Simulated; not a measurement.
All-electron atom: Bk13+ in [Hg] 5f2 6p2. All-electron calculation, non-relativistic Kohn-Sham, TPSS, spin-polarised, spherical densities, point nucleus; open shells are filled with parallel spins first (spin-orbit coupling, left out, can overturn this in heavy ions); meta-GGA in the generalised Kohn-Sham scheme; relativity is left out, which matters for an element this heavy. Program: a radial shooting solver on a logarithmic mesh with Libxc functionals.

Normalised radial functions P(r) = r R(r), r in bohr:

```
   r/bohr * 5d up, o 6s down (the largest magnitude, 1.34, reaches the edge; | marks zero, & curves that meet)
 0.001624                             *o
 0.002481                             * o
 0.003821                             * o
 0.005886                             *  o
 0.008995                             *  o
  0.01385                             |*o
  0.02117                            o|*
  0.03261                         o   |   *
  0.04983                        o    |       *
  0.07676                             |o         *
   0.1182                             |      &
   0.1807                     *      o|
   0.2783              *     o        |
   0.4252                             |    *o
    0.655                             |         o                *
    1.001             o               |                  *
    1.542          o                  |   *
    2.375                         o   *
    3.629                             &
```

5d up: eigenvalue -355.15 eV, 2 radial nodes at r = 0.149, 0.395 bohr, <r> = 0.758 bohr, 90 % of the charge inside 1.09 bohr. 6s down: eigenvalue -222.66 eV, 5 radial nodes at r = 0.0197, 0.0727, 0.177, 0.378, 0.787 bohr, <r> = 1.30 bohr, 90 % of the charge inside 1.80 bohr.

The run behind this took 0.28 s of wall time on one thread (processor not recorded).
